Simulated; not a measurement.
All-electron atom: Pu in [Rn] 5f6 7s2.

All-electron calculation, scalar-relativistic Kohn-Sham, BLYP, spin-polarised, spherical densities, point nucleus; open shells are filled with parallel spins first (spin-orbit coupling, left out, can overturn this in heavy ions). Program: a radial shooting solver on a logarithmic mesh with Libxc functionals.

Energy parts (hartree):
| part | energy |
|---|---|
| total | -29572.5111 |
| kinetic | 35167.2201 |
| electron-nucleus | -75223.5541 |
| Hartree | 10976.1461 |
| exchange-correlation | -492.3233 |

Orbitals (lengths in bohr, moments of r in powers of bohr):
orbital  occ.  eigenvalue (hartree)   <1/r>
1s up       1             -4498.839   128.1
1s down     1             -4498.839   128.1
2s up       1             -848.0435   30.17
2s down     1             -848.0430   30.17
2p up       3             -698.4418   24.83
2p down     3             -698.4413   24.83
3s up       1             -215.5289   11.09
3s down     1             -215.5083   11.09
3p up       3             -174.2530   9.597
3p down     3             -174.2315   9.598
3d up       5             -139.7938   8.882
3d down     5             -139.7770   8.883
4s up       1             -55.53522   4.846
4s down     1             -55.52151   4.845
4p up       3             -42.07431   4.233
4p down     3             -42.06292   4.233
4d up       5             -28.99300   3.824
4d down     5             -28.98050   3.824
4f up       7             -15.27742   3.483
4f down     7             -15.25749   3.483
5s up       1             -12.39748   2.198
5s down     1             -12.33011   2.205
5p up       3              -8.20220   1.887
5p down     3              -8.11317   1.894
5d up       5              -3.91184   1.569
5d down     5              -3.80211   1.575
5f up       6              -0.09655  0.9698
6s up       1              -1.82917  0.9350
6s down     1              -1.71854  0.9257
6p up       3              -0.84114  0.7306
6p down     3              -0.75822  0.7141
7s up       1              -0.14195  0.3072
7s down     1              -0.12904  0.2943

The highest occupied level is 5f up at -2.627 eV. For comparison, the ionisation energy in NIST's Atomic Spectra Database is 6.026 eV (measured). In exact Kohn-Sham theory the highest level is minus the ionisation energy, but local and semilocal functionals leave it too shallow, through self-interaction and a potential that decays too fast; potentials with the right tail come closer. The density falls to 0.001 e/bohr^3 at r = 5.22 bohr. Spin moment in Bohr magnetons: 6. Summed over all electrons, <r^2> = 98.15 bohr^2, which gives a Langevin (diamagnetic) susceptibility term of -77.7 x 10^-6 cm^3/mol.

Cost: the run behind this took 0.51 s of wall time on one thread (processor not recorded).
